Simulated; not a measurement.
# Worked example: GeH2(NH2)2 + C3H11AlN2 → GeH(NH2)3 + C3H10AlN

Gas-phase species: GeH2(NH2)2, singlet; C3H11AlN2 `C[CH](C)[Al]([NH2])[NH2]`, singlet; GeH(NH2)3, singlet; C3H10AlN `C[CH](C)[AlH][NH2]`, singlet. The partners trade H for NH2: Ge–H and Al–NH2 bonds give way to Ge–NH2 and Al–H.

Shapes, held fixed at every level: PBE0-D4/def2-TZVP. Flexible molecules stand in one conformer, not always the lowest. Programs: an electronic-structure code. Electronic energies: no zero-point or thermal term.

At MP2/def2-TZVPP; 1 Eh = 2625.50 kJ/mol:

```
   species   energy (Eh)
GeH2(NH2)2  -2188.533467
 C3H11AlN2   -472.052961
 GeH(NH2)3  -2243.827823
  C3H10AlN   -416.734484
```

Q: Work out ΔE of the reaction at this level.

A: 
1. Products less reactants: (-2243.827823) + (-416.734484) − [(-2188.533467) + (-472.052961)] = 0.024121 Eh = +63.3 kJ/mol.

Other levels give +60.7 (CCSD(T)/def2-SVP) to +68.3 kJ/mol (r2SCAN-D4/def2-TZVPP). No measured value is set beside it here. Relativity is left out for Ge. Outer-core shells of Ge are correlated, in sets that cover them unevenly.

Time and hardware: 31 timed runs behind this (inputs of 9 to 17 atoms) took 1.1 s to 3.3 min of wall time each (median 8.1 s), on 2 to 4 threads of various AMD EPYC, Arm Neoverse and Intel Xeon processors (where recorded), plus one NVIDIA H100 GPU for 7 of the runs. Some hosts and some GPUs were shared, and the program was a development build.
